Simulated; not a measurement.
The numbers below are computed, except where a source is named.
Exchange energies: the exact (Fock) value of the Kohn-Sham orbitals and density-functional approximations, in hartree. Species: Te4+ [Kr] 4d10 5s2; Kr [Kr]; As3+ [Ar] 3d10 4s2; At2+ [Hg] 6p3; No [Rn] 5f14 7s2. Level of theory: non-relativistic Kohn-Sham, r2SCAN, spin-polarised, spherical densities, point nucleus; meta-GGA in the generalised Kohn-Sham scheme (a radial shooting solver on a logarithmic mesh with Libxc functionals). Every spin shell is full or empty, so the densities are truly spherical. Functionals are evaluated on that one density, not self-consistently.

functional      Te4+        Kr      As3+      At2+        No
exact       -167.637  -93.8003  -80.5246  -379.824  -511.803
LDA          -159.56   -88.609   -75.969   -365.60   -494.56
PBEsol       -163.86   -91.429   -78.519   -373.00   -503.65
PW91         -167.60   -93.813   -80.640   -379.83   -512.16
PW86         -167.28   -93.829   -80.710   -378.12   -509.59
AM05         -160.12   -89.024   -76.374   -366.31   -495.36
SOGGA        -163.84   -91.413   -78.504   -372.98   -503.62
revTPSS      -166.07   -93.042   -79.985   -376.28   -507.43
SCAN         -167.90   -94.042   -80.779   -379.90   -511.90
r2SCAN       -167.45   -93.793   -80.574   -379.01   -510.74
MS2          -166.63   -93.399   -80.286   -377.16   -508.49
TASK         -163.91   -91.531   -78.543   -373.00   -503.43

Timing: 5 timed runs behind this took 0.17 to 0.33 s of wall time each (median 0.2 s), on one thread (processor not recorded).
